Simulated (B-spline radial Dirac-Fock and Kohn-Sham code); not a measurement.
## What relativity does to the binding energies of Ds⁹¹⁺

System: Ds⁹¹⁺, [Ar] 3d1 (predicted ground configuration).

Both columns are ΔSCF binding energies of the configuration average from a radial atomic solver: non-relativistic Hartree-Fock with a point nucleus, and Dirac-Fock with a finite nucleus and the Coulomb interaction alone, averaged over the two j levels with weights 2j+1.

```
shell  Hartree-Fock (eV)  Dirac-Fock (eV)  shift (eV)  shift (%)
   1s           154941.4         192157.0   +37215.62     +24.02
   2s            34768.9          45818.6   +11049.70     +31.78
   2p            34111.9          38221.0    +4109.12     +12.05
   3s            14371.0          17745.1    +3374.10     +23.48
   3p            14080.0          15557.0    +1477.00     +10.49
   3d            13698.6          13931.2     +232.62      +1.70
```

Relativity binds 1s, 2s, 2p, 3s, 3p, 3d more strongly, among those listed most of all 2s in relative terms.

Values without a named source are computed, but for edge energies of neutral atoms, which are taken from tables.
